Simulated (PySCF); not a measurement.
Choosing a molecule for a target property.

Each SMILES stands for a single optimised conformer of the isolated species, non-relativistic unless stated. Electronic properties by PySCF.

Dipoles, sizes and rotational constants follow the conformer. The torsions of the flexible species, by atom-mapped SMILES:
- `[CH3:1][CH2:2][CH:3]([CH2:4][CH3:5])[CH2:6][OH:7]`: C1–C2–C3–C4 -73°, C2–C3–C4–C5 171°, C2–C3–C6–O7 -165°, H–O7–C6–C3 55°
- `[F:1][CH2:2][C@@H:3]1[CH2:4][O:5]1`: F1–C2–C3–C4 -91°
- `[NH2:1][C:2](=[O:3])[CH:4]=[C:5]1[CH2:6][CH2:7][CH2:8]1`: N1–C2–C4–C5 179°, H–N1–C2–O3 -1°, H–N1–C2–O3 -179°
- `[CH3:1][CH2:2][O:3][CH2:4]/[CH:5]=[CH:6]\[C:7]#[N:8]`: C1–C2–O3–C4 -177°, C2–O3–C4–C5 -71°, O3–C4–C5–C6 139°
- `[CH3:1][CH2:2][c:3]1[cH:4][cH:5][p:6][cH:7][p:8]1`: C1–C2–C3–C4 -86°

The conformers of `CC(=O)N1CC=CC1` aren't listed.

Problem. Wanted: HOMO–LUMO gap between 6 eV and 6.6 eV (PBE0/def2-SVPD) and HOMO energy above -7.4 eV (PBE0/def2-SVPD), at GFN2-xTB geometries. Which candidate meets both?
A. `FC[C@@H]1CO1`
B. `CC(=O)N1CC=CC1`
C. `CCC(CC)CO`
D. `CCc1ccpcp1`
E. `NC(=O)C=C1CCC1`
F. `CCOC/C=C\C#N`

Solution. E. Computed values:
```
       species  HOMO–LUMO gap  HOMO energy
    CCc1ccpcp1        5.08 eV     -7.03 eV
  CCOC/C=C\C#N        6.26 eV     -7.93 eV
NC(=O)C=C1CCC1        6.37 eV     -7.19 eV
CC(=O)N1CC=CC1        6.87 eV     -6.83 eV
     CCC(CC)CO        8.16 eV     -7.56 eV
  FC[C@@H]1CO1        9.16 eV     -8.33 eV
```

Problem. Wanted: dipole moment below 1 D (PBE0/def2-SVPD) and lowest singlet excitation above 4.4 eV (TDDFT PBE0/def2-SVPD), at GFN2-xTB geometries. Which candidate meets both?
A. `c1c(pcpc1)CC`
B. `NC(=O)C=C1CCC1`
C. `FC[C@@H]1CO1`
D. `CCC(CC)CO`

Solution. C. Computed values:
```
       species  dipole moment  lowest singlet excitation
  FC[C@@H]1CO1         0.48 D                    7.89 eV
     CCC(CC)CO         1.67 D                    6.77 eV
  c1c(pcpc1)CC         1.93 D                    4.10 eV
NC(=O)C=C1CCC1         3.25 D                    4.67 eV
```

Problem. Wanted: lowest triplet excitation (Tamm–Dancoff) above 5 eV (TDA PBE0/def2-SVPD) and electronic spatial extent ⟨r²⟩ about the centre of nuclear charge below 700 bohr² (PBE0/def2-SVPD), at GFN2-xTB geometries. Which candidate meets both?
A. `NC(=O)C=C1CCC1`
B. `c1c(pcpc1)CC`
C. `CCC(CC)CO`
D. `FC[C@@H]1CO1`

Solution. D. Computed values:
| species | lowest triplet excitation (Tamm–Dancoff) | electronic spatial extent ⟨r²⟩ about the centre of nuclear charge |
| --- | --- | --- |
| c1c(pcpc1)CC | 2.83 eV | 1419 bohr² |
| NC(=O)C=C1CCC1 | 3.76 eV | 1152 bohr² |
| CCC(CC)CO | 6.50 eV | 1027 bohr² |
| FC[C@@H]1CO1 | 7.51 eV | 421 bohr² |

Run times: 6 timed runs behind this (TDDFT PBE0/def2-SVPD; inputs of 10 to 21 atoms) took 22 to 74 s of wall time each (median 51 s), on one thread of various AMD EPYC, Arm Neoverse and Intel Xeon processors (where recorded). Some hosts were shared with other jobs, which can slow a run.
